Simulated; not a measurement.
Question: The mean radii <r> (bohr) of the occupied orbitals of an atom or ion are listed with their occupations. Method: non-relativistic Kohn-Sham, LDA (Slater exchange, Perdew-Wang correlation), spin-unpolarised, spherical densities, point nucleus; computed with a radial shooting solver on a logarithmic mesh with Libxc functionals.

orbital  occ.      <r>
1s          2  0.01325
2s          2  0.05503
2p          6  0.04628
3s          2   0.1348
3p          6   0.1272
3d         10   0.1093
4s          2   0.2776
4p          6   0.2742
4d         10   0.2650
4f         14   0.2431
5s          2   0.5391
5p          6   0.5506
5d         10   0.5777
5f         14   0.6462
6s          2    1.110
6p          6    1.195
6d         10    1.489
7s          2    2.881
7p          2    3.657

Name the element and its charge.

Answer: Z = 114, flerovium, charge 0: Fl in [Rn] 5f14 6d10 7s2 7p2. The 1s radius gives Z: for a bare nucleus <r> = 1.5/Z, 0.01316 bohr for Z = 114, and screening makes it slightly larger (0.01325 here). The occupations add up to 114, and the charge is Z minus that.

Time and hardware: the run behind this took 0.2 s on one thread (processor not recorded).
